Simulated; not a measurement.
The numbers below are computed, except where a source is named.
All-electron atom: Zr2+ in [Kr] 4d2. Code: a radial shooting solver on a logarithmic mesh with Libxc functionals. Model: Dirac Kohn-Sham, HCTH/407, spin-unpolarised, spherical densities, point nucleus; open shells fill j = l - 1/2 first.

Normalised radial functions P(r) = r R(r) (large component), r in bohr:

r          3d5/2    4s1/2
0.004318  0.0001   0.1051
0.004947  0.0002   0.1165
0.005667  0.0002   0.1285
0.006545  0.0004   0.1419
0.007499  0.0005   0.1548
0.008591  0.0008   0.1677
0.009843  0.0012   0.1803
0.01128   0.0017   0.1918
0.01292   0.0025   0.2018
0.0148    0.0037   0.2091
0.01696   0.0053   0.2129
0.01958   0.0079   0.2116
0.02244   0.0115   0.2041
0.02571   0.0166   0.1888
0.02945   0.0237   0.1646
0.03374   0.0338   0.1302
0.03866   0.0477   0.0849
0.04429   0.0669   0.0289
0.05074   0.0929  -0.0367
0.0586    0.1300  -0.1136
0.06714   0.1765  -0.1885
0.07692   0.2366  -0.2588
0.08812   0.3126  -0.3163
0.101     0.4065  -0.3511
0.1157    0.5191  -0.3533
0.1325    0.6499  -0.3149
0.1518    0.7961  -0.2312
0.1753    0.9613  -0.0956
0.2009    1.1181   0.0661
0.2302    1.2636   0.2408
0.2637    1.3843   0.4015
0.3021    1.4660   0.5171
0.3461    1.4965   0.5586
0.3965    1.4687   0.5058
0.4543    1.3816   0.3533
0.5247    1.2320   0.0982
0.6011    1.0504  -0.1982
0.6887    0.8483  -0.5036
0.789     0.6460  -0.7711
0.9039    0.4619  -0.9611
1.036     0.3079  -1.0486
1.186     0.1897  -1.0275
1.359     0.1068  -0.9139
1.57      0.0521  -0.7301
1.799     0.0236  -0.5368
2.061     0.0094  -0.3580
2.361     0.0032  -0.2154
2.705     0.0009  -0.1164
3.099     0.0002  -0.0560
3.55      0.0000  -0.0236
4.067     0.0000  -0.0086
4.697     0.0000  -0.0024
5.382     0.0000  -0.0006
6.166     0.0000  -0.0001
7.064     0.0000  0.0000

3d5/2: eigenvalue -190.40 eV, 0 radial nodes, <r> = 0.452 bohr, 90 % of the charge inside 0.727 bohr. 4s1/2: eigenvalue -69.467 eV, 3 radial nodes at r = 0.0471, 0.190, 0.550 bohr, <r> = 1.21 bohr, 90 % of the charge inside 1.76 bohr.

Time and hardware: the calculation behind this needed 0.13 s of wall time on one thread (processor not recorded).
